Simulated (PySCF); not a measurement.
C2H7AlO3, singlet, at a GFN2-xTB geometry (such geometries of metal compounds can be far from the true shape); PBE/6-31G run with PySCF.

This input is right and runs as meant.

The PySCF input:
```python
from pyscf import gto, scf, dft

mol = gto.Mole()
mol.atom = '''
    Al   -0.141370    0.121050    0.429063
    O    -0.442089    0.325623    2.046314
    H    -1.000510    0.892409    2.561168
    O     0.936948   -1.006039   -0.130887
    C     1.869127   -2.030996    0.058923
    H     2.004856   -2.257712    1.118054
    H     1.523293   -2.932973   -0.453761
    H     2.831062   -1.726803   -0.363162
    O    -0.950082    1.079524   -0.657841
    C    -1.207365    1.457653   -1.978179
    H    -0.618939    0.872926   -2.687309
    H    -2.269251    1.309770   -2.194276
    H    -0.961486    2.515936   -2.103677
'''
mol.basis = '6-31g'
mol.charge = 0
mol.spin = 0
mol.verbose = 4
mol.build()

mf = dft.RKS(mol)
mf.xc = 'pbe'
mf.kernel()
```

It converges to -548.02238 Eh.

Edit:
```diff
 mf = dft.RKS(mol)
-mf.xc = 'pbe'
+mf.xc = ',pbe'
 mf.kernel()
```

Task: What does the program do after this edit?

Result: A comma was put ahead of the name, which keeps the correlation part alone. The run ends without an error, but with the wrong result: -493.54631 Eh against -548.02238 Eh for the correct input (54.48 Eh). Signs: functional in use ,pbe in place of pbe.

Edit:
```diff
 mf = dft.RKS(mol)
-mf.xc = 'pbe'
+mf.xc = 'pbe,'
 mf.kernel()
```

Task: Predict the outcome of the edited job.

Result: A comma was put behind the name, which keeps the exchange part alone. The run ends without an error, but with the wrong result: -546.12255 Eh against -548.02238 Eh for the correct input (1192.2 kcal/mol). Signs: functional in use pbe, in place of pbe.
